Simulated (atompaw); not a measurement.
# Building the PAW (atompaw) potential for As (PBE, non-relativistic).

atompaw 4.2.0.5 input, output lines left out:

```
As 33
GGA-PBE loggrid 1500 logderivrange -5 5 251
4 4 3 0 0 0
4 1 2.5
0 0 0
c
c
c
v
c
c
v
v
2
1.75 1.75 1.70 0.90
y
0.5
n
y
3.15
n
y
-2.7
n
custom polynom vanderbiltortho gaussian
3 0.5 ultrasoft
1.50
1.75
1.75
1.75
1.00
1.00
```

All-electron outer shells of the reference configuration (PBE, non-relativistic, ld1.x):

```csv
shell,level (eV),outermost node (bohr),outermost maximum (bohr)
3p,-136.89,0.22,0.52
3d,-46.34,–,0.47
4s,-18.28,0.75,1.63
4p,-9.12,0.78,1.95
```

Task: Does the generator finish with these settings?

Result: No. atompaw 4.2.0.5 stopped with "atompaw: The overlap operator has at least one negative eigenvalue!": the overlap operator built from these waves and projectors is not positive definite.

Run time: the atompaw run behind this lasted 0.33 s of wall time on one thread (processor not recorded).
